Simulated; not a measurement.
Results of a calculation; reference values are marked as such.
Question: Ra LXV, configuration [Ar] 3d6. Level of theory: Dirac Kohn-Sham, PBE, spin-unpolarised, spherical densities, point nucleus; open shells are shared between the two j in proportion to 2j + 1 (a radial shooting solver on a logarithmic mesh with Libxc functionals). Some entries of the table are withheld. Estimate them.

| orbital | occ. | eigenvalue (eV) | <r^2> (bohr^2) | <1/r> (bohr^-1) |
|---|---|---|---|---|
| 1s1/2 | 2 | -108579.3 | 0.0002957 | 113.8 |
| 2s1/2 | 2 | -23536.76 | 0.004350 | 28.63 |
| 2p1/2 | 2 | -22857.04 | 0.003023 | 28.50 |
| 2p3/2 | 4 | -19750.81 | 0.004167 | 21.75 |
| 3s1/2 | 2 | -8776.897 | 0.02635 | (1) |
| 3p1/2 | 2 | -8494.538 | 0.02356 | 10.78 |
| 3p3/2 | 4 | -7720.881 | 0.02871 | 8.986 |
| 3d3/2 | 2.4 | (2) | (3) | (4) |
| 3d5/2 | 3.6 | (5) | (6) | (7) |
| 4s1/2 | 0 | -4490.803 | 0.09662 | 5.468 |
| 4p1/2 | 0 | -4367.566 | 0.09305 | 5.402 |
| 4p3/2 | 0 | -4081.555 | 0.1069 | 4.742 |

Answer: 
(1) 3s1/2 <1/r> (bohr^-1): 10.89
(2) 3d3/2 eigenvalue (eV): -7309.369
(3) 3d3/2 <r^2> (bohr^2): 0.02117
(4) 3d3/2 <1/r> (bohr^-1): 8.855
(5) 3d5/2 eigenvalue (eV): -7142.557
(6) 3d5/2 <r^2> (bohr^2): 0.02251
(7) 3d5/2 <1/r> (bohr^-1): 8.476

Time and hardware: the calculation behind this took 0.09 s of wall time on one thread (processor not recorded).
